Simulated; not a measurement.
Isolated molecules relaxed with PBE0-D4/def2-TZVP; ΔE leaves out vibrations. CCSD(T)/CBS adds triple-zeta CCSD(T) − MP2 to the extrapolated MP2 energy (def2 sets, frozen cores). Functionals use def2-TZVPP. Each species was taken in one conformer, which may not be the lowest.

`N[SiH](Cl)O[SiH3]` + `BCCB` → `BC[SiH](N)Cl` + `BCO[SiH3]`  (redistribution)

`N[SiH](Cl)O[SiH3]`:

```xyz
11

N     0.339   -0.533    2.161
Si    0.835    0.107    0.676
Cl    0.689    2.170    0.536
O    -0.118   -0.497   -0.486
Si   -0.899   -0.090   -1.874
H    -0.635   -0.541    2.420
H     0.937   -0.455    2.968
H     2.260   -0.208    0.468
H    -1.376   -1.349   -2.495
H    -2.056    0.787   -1.570
H     0.024    0.609   -2.803
```

`BCCB`:

Cartesian coordinates in Å:
```
B 0.214 0.665 1.335
C 0.732 -0.327 0.282
C -0.249 0.556 -0.593
B -0.618 -0.856 -1.074
H -0.747 0.374 1.984
H 0.808 1.682 1.526
H 0.387 -1.374 0.397
H 1.738 -0.280 -0.117
H 0.314 1.251 -1.204
H -1.021 1.075 0.010
H -1.509 -1.441 -0.532
H -0.050 -1.324 -2.014
```

`BC[SiH](N)Cl`:

Z-matrix (Å, degrees):
```
C
Si 1 1.869
B 1 1.541 2 109.5
H 1 1.095 2 106.2 3 123.9
H 1 1.096 2 102.3 3 -120.7
Cl 2 2.079 1 107.6 3 -49.1
N 2 1.703 1 109.4 3 -173.2
H 2 1.478 1 113.1 3 66.7
H 3 1.198 1 120.0 2 -79.2
H 3 1.195 1 121.3 2 98.7
H 7 1.008 2 120.4 1 49.4
H 7 1.008 2 119.4 1 -166.8
```

`BCO[SiH3]`:

Cartesian coordinates in Å:
```
B -1.808 -0.445 1.081
C -0.745 0.135 0.117
O 0.550 -0.420 0.236
Si 1.798 0.084 -0.707
H -2.917 0.001 1.011
H -1.550 -1.303 1.869
H -1.135 0.021 -0.912
H -0.724 1.231 0.268
H 2.982 -0.709 -0.304
H 2.056 1.539 -0.510
H 1.493 -0.135 -2.150
```

```json
{"level": "PBE-D4", "ΔE (kcal/mol)": "39.3"}
{"level": "ωB97M-V", "ΔE (kcal/mol)": "39.1"}
{"level": "PBE0", "ΔE (kcal/mol)": "39.5"}
{"level": "MP2/def2-TZVPP", "ΔE (kcal/mol)": "43.3"}
{"level": "CCSD/def2-TZVPP", "ΔE (kcal/mol)": "38.0"}
{"level": "SCS-MP2/def2-QZVPP", "ΔE (kcal/mol)": "40.2"}
{"level": "MP2/CBS(def2)", "ΔE (kcal/mol)": "44.1"}
{"level": "CCSD/CBS(def2)", "ΔE (kcal/mol)": "38.9"}
```

Question: What does CCSD(T)/CBS give? (Best estimate.)

Answer: the program gave: +40.4 kcal/mol. The listed levels differ from it by -1.1, -1.3, -0.9, 2.9, -2.4, -0.2, 3.7, -1.5 kcal/mol.

Largest T1 diagnostic among the species: 0.011.

The D4 term adds +0.8 kcal/mol with B3LYP and +0.4 kcal/mol with PBE0; it sums over pairs of atoms, weighted by their polarisabilities, and B3LYP, whose exchange is more repulsive, gets the larger term. In def2-TZVPP, CCSD(T) changes the Hartree–Fock value by +9.7 kcal/mol (the triples alone add +1.5 kcal/mol) and MP2 changes it by +13.4 kcal/mol.

B3LYP here is the variant with VWN-RPA as its local correlation; programs differ in this.

CCSD(T)/CBS has its own doubt, a few kJ/mol and more with outer-core shells, so smaller differences from it don't rank the levels.

Wall-clock times of runs on species here (11 to 12 atoms): PBE-D4/def2-TZVPP single point (4 runs), 2.1 to 3.6 s each on 2 to 4 threads, plus one NVIDIA H100 GPU for one of the runs; PBE0-D4/def2-TZVPP single point (4 runs), 2.1 to 3.6 s each on 2 to 4 threads, plus one NVIDIA H100 GPU for one of the runs; wB97M-V/def2-TZVPP single point (4 runs), 3.5 to 15 s each on 2 to 4 threads, plus one NVIDIA H100 GPU for one of the runs; MP2/def2-QZVPP single point (4 runs), 4.8 to 35 s each on 2 to 4 threads, plus one NVIDIA H100 GPU for one of the runs; PBE0-D4/def2-TZVP vibrational analysis (3 runs), 54 s to 3.3 min each on 2 threads, plus one NVIDIA H100 GPU for one of the runs; CCSD(T)/def2-TZVPP single point (4 runs), 6.5 s to 7.6 min each on 2 to 4 threads, plus one NVIDIA H100 GPU for one of the runs. They ran on various AMD EPYC, Arm Neoverse and Intel Xeon processors. The hosts and some GPUs were shared, and the program was a development build.
